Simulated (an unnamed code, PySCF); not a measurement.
Pulling on the Ge1–H2 bond in ClGeH (SMILES [Cl][GeH]) (multiplicity 1 held, fragments rigid). Energies count from the point at 1.606 Å.
Geometry at that point (charge 0, multiplicity 1):
```json
[
 {"atom": "Ge", "x (Å)": "0.5286", "y (Å)": "-0.1625", "z (Å)": "0.5049"},
 {"atom": "H", "x (Å)": "1.6204", "y (Å)": "-0.3833", "z (Å)": "-0.6516"},
 {"atom": "Cl", "x (Å)": "-1.0904", "y (Å)": "0.3284", "z (Å)": "-0.9121"}
]
```

| level | energy at R = 5.138 Å (kJ/mol) | cost |
|---|---|---|
| U-HF/LANL2DZ | 192.6 | - |
| U-HF/def2-TZVPP | 207.7 | - |
| R-r2SCAN/def2-TZVPP | 414.9 | ×2 |
| U-r2SCAN/def2-TZVPP | 286.7 | - |
| U-B3LYP/def2-TZVPP | 291.4 | - |
| R-wB97X-V/def2-TZVPP | 551.2 | ×3 |
| R-MP2/def2-TZVPP | 411.8 | - |
| U-MP2/def2-TZVPP | 274.9 | - |
| U-SCS-MP2/def2-TZVPP | 285.6 | - |
| R-CCSD(T)/def2-TZVPP | 216.5 | ×3 |
| CASSCF(2,2)/def2-TZVPP | 258.3 | - |
| SC-NEVPT2 on CASSCF(2,2)/def2-TZVPP | 273.8 | - |
| FIC-MRCISD on CASSCF(2,2)/def2-TZVPP | 287.5 | - |
| FIC-MRCISD+Q on CASSCF(2,2)/def2-TZVPP | 291.6 | - |

The rows run from 192.6 (U-HF/LANL2DZ) to 551.2 kJ/mol (R-wB97X-V/def2-TZVPP). The low R-CCSD(T) value (216.5 kJ/mol, against 291.6 from FIC-MRCISD+Q) is a failure of the method and not the bond's true energy: coupled cluster on a closed-shell reference breaks down at such long bonds, where its curve can turn over.

R- and RO- levels are restricted; in cc, def2 and unpolarised 6-31G sets they are followed outwards from rest. U- levels take the lowest unrestricted solution at each point, which mixes spins at long bonds. Active spaces are followed from a long bond inwards. Levels need not reach the same state.

Correlated levels freeze the cores. Filled d and f shells under p-block atoms count as core. Rows in LANL2DZ carry no dispersion term and start afresh at each structure. LANL2DZ brings its own core potentials from Na on.

Doubts at one or more of the structures used: a spin-contaminated determinant (U-HF/LANL2DZ, U-HF/def2-TZVPP, U-r2SCAN/def2-TZVPP, U-B3LYP/def2-TZVPP, U-MP2/def2-TZVPP, U-SCS-MP2/def2-TZVPP); a restricted determinant that unrestricted orbitals would lower (R-r2SCAN/def2-TZVPP, R-wB97X-V/def2-TZVPP, R-MP2/def2-TZVPP, R-CCSD(T)/def2-TZVPP); other coupled-cluster roots lie near (R-CCSD(T)/def2-TZVPP); T1 above 0.05 (R-CCSD(T)/def2-TZVPP).

The values were computed with the unnamed code (Gaussian basis) for Hartree–Fock, density functionals and correlated methods; PySCF for LANL2DZ rows. Each number belongs to the level named beside it.

Costs are rough ratios of core time to R-PBE/def2-TZVPP (about 2.7 s over the structures, on one shared machine); a dash marks a level with no comparable run of its own.

The unnamed code is a program for electronic structure.
